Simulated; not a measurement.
Species: closo-1,10-C2B8H10 (charge 0, multiplicity 1).

**Question.** Give a relaxed geometry from PBE0-D3(BJ)/def2-SVP.

**Answer.** the end point of this relaxation.
Z-matrix (Å, degrees):
```
B
H 1 1.1980
C 1 1.5972 2 120.38
H 3 1.0866 1 125.38 2 0.00
B 3 1.5972 4 125.38 1 -180.00
H 5 1.1980 3 120.38 4 0.00
B 3 1.5972 4 125.38 1 90.00
H 7 1.1980 3 120.38 4 0.00
B 3 1.5972 4 125.38 1 -90.00
H 9 1.1980 3 120.38 4 0.00
B 1 1.8071 2 122.34 3 142.91
H 11 1.1980 1 122.34 2 -8.77
C 11 1.5972 12 120.38 1 -142.91
H 13 1.0866 11 125.38 12 0.00
B 13 1.5972 14 125.38 11 -180.00
H 15 1.1980 13 120.38 14 0.00
B 13 1.5972 14 125.38 11 -90.00
H 17 1.1980 13 120.38 14 0.00
B 13 1.5972 14 125.38 11 90.00
H 19 1.1980 13 120.38 14 0.00
```
